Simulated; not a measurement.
Final energies of AgCl in kcal/mol relative to the state "singlet", each level at its own relaxed geometry (unnamed code in def2-TZVP with def2 ECPs; open shells unrestricted; singlets unrestricted at PBE, unrestricted at r2SCAN, unrestricted at B3LYP (VWN5), unrestricted at PBE0). Multiplicity 5 is not shown (unconverged, doubtful, dissociated or too high). These are local relaxations, not a global search.

The multiplicity alone is fixed; the levels may sit in different spatial states of the open shells.

The structure taken as zero, at PBE0/def2-TZVP with def2 ECPs:

```xyz
2

Ag    -0.6901    -0.6418    -0.6468
Cl     0.6901     0.6418     0.6468
```
Charge 0, spin multiplicity 1.

```tsv
state	ends at PBE0 as	PBE	r2SCAN	B3LYP (VWN5)	PBE0
triplet	bonds of the start (C∞v)	62.2	62.7	65.3	68.6
singlet	bonds of the start (C∞v)	0.0	0.0	0.0	0.0
```

Spin–orbit coupling is left out, which matters for heavy atoms.
